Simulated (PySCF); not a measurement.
Two-component Hartree-Fock for Th⁷⁷⁺ (thorium, charge +77)

Start: [Ne] 3s2 3p1; 3p3/2 filled at m_j = +3/2. Calculated with PySCF 2.14 in an uncontracted even-tempered set (17 s from 31 bohr⁻², ratio 2.4; 15 p from 40 bohr⁻², ratio 2.4; 4 d from 130 bohr⁻², ratio 2.6; 4 f from 190 bohr⁻², ratio 2.6): generalised Hartree-Fock with the X2C-1e Hamiltonian and a Gaussian nucleus; one run each with spin-orbit coupling (SO) screened by Boettger's factors, then bare. This is a chosen level, not necessarily the ground level.

```tsv
spinor shell	electrons	ε, screened SO (eV)	ε, bare SO (eV)	weight of nominal j (bare SO)	rms radius, bare SO (bohr)
1s1/2	2	-117710.7	-117708.2	1.000	0.0158
2s1/2	2	-27659.3	-27658.8	1.000	0.0630
2p1/2	2	-26963.2	-27040.8	1.000	0.0527
3s1/2	2	-11202.7	-11202.6	1.000	0.152
3p3/2	1	-10032.4	-10027.0	1.000	0.157
```

Q: Where does 2p3/2 lie, and what is the 2p spin-orbit splitting (bare SO)?

A: At -23425.6 eV, 3615.2 eV above 2p1/2.

| quantity | screened SO | bare SO |
| --- | --- | --- |
| E (hartree) | -18456.42683 | -18459.16517 |
| M_J | 3/2 | 3/2 |
| ⟨J²⟩ | 3.750 | 3.750 |
| ⟨L²⟩ | 2.079 | 2.083 |
| ⟨S²⟩ | 0.829 | 0.833 |

Each row is a mean over spinors that exchange with the open shell spreads, by up to 36.462 eV (3s1/2).

Breit and QED terms are absent; they matter most for the inner s and p1/2 levels.

Densities and radii are taken from the X2C orbitals without a picture-change correction, which distorts them close to the nucleus.
